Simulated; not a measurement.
Geometry optimisation, DFT r2SCAN-D3(BJ), scalar-relativistic, plane waves, PAW.

The input (input.yaml):

```yaml
crystal:
  lattice:
    - [7.573114, 0.0, 0.0]
    - [2.524371, 4.372339, 0.0]
    - [0.0, 0.0, 16.776426]
  atoms:
    - { symbol: H, position: [0.11111111, 0.16666667, 0.05960745] }
    - { symbol: H, position: [0.44444442, 0.16666667, 0.05960745] }
    - { symbol: H, position: [0.77777774, 0.16666667, 0.05960745] }
    - { symbol: H, position: [0.11111111, 0.6666667, 0.05960745] }
    - { symbol: H, position: [0.44444443, 0.6666667, 0.05960745] }
    - { symbol: H, position: [0.77777775, 0.6666667, 0.05960745] }
    - { symbol: C, position: [0.11111111, 0.16666667, 0.12517565] }
    - { symbol: C, position: [0.44444442, 0.16666667, 0.12517565] }
    - { symbol: C, position: [0.77777774, 0.16666667, 0.12517565] }
    - { symbol: C, position: [0.11111111, 0.6666667, 0.12517565] }
    - { symbol: C, position: [0.44444443, 0.6666667, 0.12517565] }
    - { symbol: C, position: [0.77777775, 0.6666667, 0.12517565] }
    - { symbol: C, position: [-0.1111111, 0.33333335, 0.15589048] }
    - { symbol: C, position: [0.22222222, 0.33333335, 0.15589048] }
    - { symbol: C, position: [0.55555553, 0.33333335, 0.15589048] }
    - { symbol: C, position: [-0.11111109, 0.83333337, 0.15589048] }
    - { symbol: C, position: [0.22222222, 0.83333337, 0.15589048] }
    - { symbol: C, position: [0.55555554, 0.83333337, 0.15589048] }
    - { symbol: C, position: [-0.1111111, 0.33333335, 0.24803498] }
    - { symbol: C, position: [0.22222222, 0.33333335, 0.24803498] }
    - { symbol: C, position: [0.55555553, 0.33333335, 0.24803498] }
    - { symbol: C, position: [-0.11111109, 0.83333337, 0.24803498] }
    - { symbol: C, position: [0.22222222, 0.83333337, 0.24803498] }
    - { symbol: C, position: [0.55555554, 0.83333337, 0.24803498] }
    - { symbol: C, position: [0.0, 0.0, 0.27874981] }
    - { symbol: C, position: [0.33333332, 0.0, 0.27874981] }
    - { symbol: C, position: [0.66666663, 0.0, 0.27874981] }
    - { symbol: C, position: [1.0e-08, 0.50000002, 0.27874981] }
    - { symbol: C, position: [0.33333332, 0.50000002, 0.27874981] }
    - { symbol: C, position: [0.66666664, 0.50000002, 0.27874981] }
    - { symbol: H, position: [0.66666663, 0.0, 0.34431801] }
    - { symbol: H, position: [1.0e-08, 0.50000002, 0.34431801] }
    - { symbol: H, position: [0.33333332, 0.50000002, 0.34431801] }
    - { symbol: H, position: [0.66666664, 0.50000002, 0.34431801] }
    - { symbol: W, position: [0.64917519, 0.73847338, 0.49572093] }
    - { symbol: F, position: [0.64917519, 0.73847338, 0.3866393] }
    - { symbol: F, position: [0.54888497, 1.15193487, 0.49572093] }
    - { symbol: F, position: [0.38879501, 0.80347769, 0.49572093] }
    - { symbol: F, position: [0.74946542, 0.32501189, 0.49572093] }
    - { symbol: F, position: [0.90955538, 0.67346906, 0.49572093] }
    - { symbol: F, position: [0.64917519, 0.73847338, 0.60480257] }
basis:
  ecutwfc: 500.0
kpoints:
  mp_grid: { grid: [2, 3, 1] }
hamiltonian:
  xc: r2scan
  dispersion: d3bj
  pseudopotentials: { kind: paw, paw: { folder: soft_1 } }
scf:
  occupations: { method: gaussian, width: 0.05 }
  lower_state_search: "off"
relax:
  f_tol: 0.03
  max_steps: 60
  adjacent_minimum: "off"
  constraints:
    - { sites: [0, 1, 2, 3, 4, 5, 6, 7, 8, 9, 10, 11, 12, 13, 14, 15, 16, 17] }
```

Run as:

```bash
$ dft run input.yaml --threads 4 --pin off --max-ram 10240MiB --backend cpu --events-out ev --progress --plain --runs-dir out
```

Question: Where does it end, and by what steps?

Answer: The run converged. The force dipped under the threshold on the way, but the program's further checks kept it going. Limits of this set-up: coarse k mesh, thin slab, slab without dipole correction, a typed lattice constant that wasn't relaxed here. After 29 steps the energy has fallen by 4.224 eV; F36 moved furthest, 2.66 Å.

| step | energy less start (eV) | largest force component (eV/Å) | accepted |
| --- | --- | --- | --- |
| 0 | 0.0000 | 4.891 | yes |
| 2 | -3.2196 | 0.920 | yes |
| 4 | -3.7001 | 0.191 | yes |
| 6 | -3.8703 | 0.142 | yes |
| 8 | -3.9556 | 0.269 | yes |
| 10 | -4.0261 | 0.408 | yes |
| 12 | -4.0860 | 0.131 | yes |
| 14 | -4.1282 | 0.114 | yes |
| 16 | -4.1636 | 0.078 | yes |
| 18 | -4.1897 | 0.054 | yes |
| 20 | -4.2079 | 0.046 | yes |
| 22 | -4.2197 | 0.050 | yes |
| 24 | -4.2233 | 0.048 | yes |
| 26 | -4.2238 | 0.023 | yes |
| 28 | -4.2241 | 0.017 | yes |
| 29 | -4.2244 | 0.021 | yes |

```xyz
41
Lattice="7.5731 0.0000 0.0000 2.5244 4.3723 0.0000 0.0000 0.0000 16.7764" Properties=species:S:1:pos:R:3
H 1.262 0.729 1.000
H 3.787 0.729 1.000
H 6.311 0.729 1.000
H 2.524 2.915 1.000
H 5.049 2.915 1.000
H 7.573 2.915 1.000
C 1.262 0.729 2.100
C 3.787 0.729 2.100
C 6.311 0.729 2.100
C 2.524 2.915 2.100
C 5.049 2.915 2.100
C 7.573 2.915 2.100
C 0.000 1.457 2.615
C 2.524 1.457 2.615
C 5.049 1.457 2.615
C 1.262 3.644 2.615
C 3.787 3.644 2.615
C 6.311 3.644 2.615
C -0.001 1.435 4.178
C 2.521 1.436 4.178
C 5.047 1.447 4.167
C 1.266 3.628 4.177
C 3.780 3.640 4.287
C 6.307 3.628 4.176
C -0.008 -0.019 4.535
C 2.525 -0.025 4.497
C 5.048 -0.006 4.662
C 1.260 2.166 4.670
C 3.787 2.152 4.690
C 6.305 2.167 4.664
H 5.048 -0.003 5.758
H 1.260 2.175 5.763
H 3.784 2.102 5.779
H 6.306 2.167 5.759
W 4.868 3.670 8.646
F 4.529 4.539 7.022
F 5.147 5.292 9.472
F 3.043 3.702 8.948
F 4.671 2.029 7.789
F 6.674 3.586 8.208
F 5.127 2.815 10.270
```

Whether the end is a true minimum wasn't checked by a vibrational analysis.

Run time: 16 min on 4 threads of Arm Neoverse V1, on a shared host, peak memory 2.4 GiB.
